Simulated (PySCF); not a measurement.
# C₆ coefficients of unlike pairs at UHF

Calculated with PySCF 2.14 from the dipole response of each species, C₆(A,B) = (3/π) ∫ α_A(iu) α_B(iu) du, in atomic units, from isotropic polarisabilities. For ions this is the dispersion term alone; charge-induced terms of lower order in 1/R come first.

```json
{"species": "Kr²⁺", "configuration": "[Ar] 3d10 4s2 4p4 (3P)", "basis": "x2c-QZVPPall with one added diffuse shell each of s, p, d, f type (12s9p6d5f1g)", "relativity": "spin-free X2C", "α (bohr³)": "7.420", "C₆ (like pair)": "36.82"}
{"species": "Sc²⁺", "configuration": "[Ar] 3d1 (2D)", "basis": "aug-cc-pwCVTZ-DK with one added diffuse shell each of s, p, d, f, g type (11s10p8d5f4g)", "relativity": "spin-free X2C", "α (bohr³)": "4.449", "C₆ (like pair)": "13.39"}
{"species": "Sn", "configuration": "[Kr] 4d10 5s2 5p2 (3P)", "basis": "aug-cc-pVTZ-PP with one added diffuse shell each of d, f type with ECP28MDF (6s5p5d3f)", "relativity": "core potential", "α (bohr³)": "57.21", "C₆ (like pair)": "627.3"}
{"species": "At", "configuration": "[Xe] 4f14 5d10 6s2 6p5 (2P)", "basis": "aug-cc-pVTZ-PP with one added diffuse shell each of d, f type with ECP60MDF (6s5p5d3f)", "relativity": "core potential", "α (bohr³)": "38.30", "C₆ (like pair)": "462.4"}
```

Problem. Estimate C₆ for Sn with Sc²⁺.

Solution. The integral gives 76.57. The combination rule 2 C_A C_B / (C_A α_B/α_A + C_B α_A/α_B) gives 76.02 and the geometric mean 91.64.

No spin-orbit coupling is included.

The other pairs:

```csv
pair,C₆
"Sc²⁺, Kr²⁺",22.05
"At, Kr²⁺",123.9
"At, Sn",524.9
"At, Sc²⁺",72.81
"Sn, Kr²⁺",131.1
```
